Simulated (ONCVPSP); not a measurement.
# Building the ONCV potential for Mn (PBE, scalar-relativistic).

The input file (ONCVPSP 4.0.1):

```
# ATOM AND REFERENCE CONFIGURATION
# atsym  z   nc   nv     iexc    psfile
  Mn 25.00    3    4        4      upf
#
#   n    l    f
    1    0    2.00
    2    0    2.00
    2    1    6.00
    3    0    2.00
    3    1    6.00
    3    2    5.00
    4    0    2.00
#
# PSEUDOPOTENTIAL AND OPTIMIZATION
# lmax
    2
#
#   l,   rc,      ep,       ncon, nbas, qcut
    0    1.15    0.00    4    6   13.50
    1    1.00    0.00    4    9    7.50
    2    1.55    0.00    3    6    9.60
#
# LOCAL POTENTIAL
# lloc, lpopt,  rc(5),   dvloc0
    4    3    0.90    2.00
#
# VANDERBILT-KLEINMAN-BYLANDER PROJECTORs
# l, nproj, debl
    0    2    3.20
    1    2    0.60
    2    2    3.80
#
# MODEL CORE CHARGE
# icmod, fcfact, rcfact
    2    0.20    0.95
#
# LOG DERIVATIVE ANALYSIS
# epsh1, epsh2, depsh
   -5.00    5.00    0.04
#
# OUTPUT GRID
# rlmax, drl
    6.00    0.01
#
# TEST CONFIGURATIONS
# ncnf
    4
# nvcnf
#   n    l    f
    4
    3    0    2.00
    3    1    6.00
    3    2    5.00
    4    0    1.00
#
    4
    3    0    2.00
    3    1    6.00
    3    2    5.00
    4    0    0.00
#
    4
    3    0    2.00
    3    1    6.00
    3    2    4.00
    4    0    0.00
#
    5
    3    0    2.00
    3    1    6.00
    3    2    5.00
    4    0    0.00
    4    1    1.00
#
```

Command:

```bash
oncvpsp.x < Mn.dat > Mn.out
```

The program printed (shortened: citation, most of the input echo, consistency checks and plot data are left out):

```
ONCVPSP  (Optimized Norm-Conservinng Vanderbilt PSeudopotential)
scalar-relativistic version 4.0.1

test_data: must have ncon+3 <= nbas <= ncon+5, l=   0
 for nproj=2
ERROR: test_data found   1 ERROR; stopping
```

The run stopped because the input breaks a rule of the program on the basis size: nbas must lie between ncon + 3 and ncon + 5.

The run took about 0.03 s on one core of a shared server CPU.
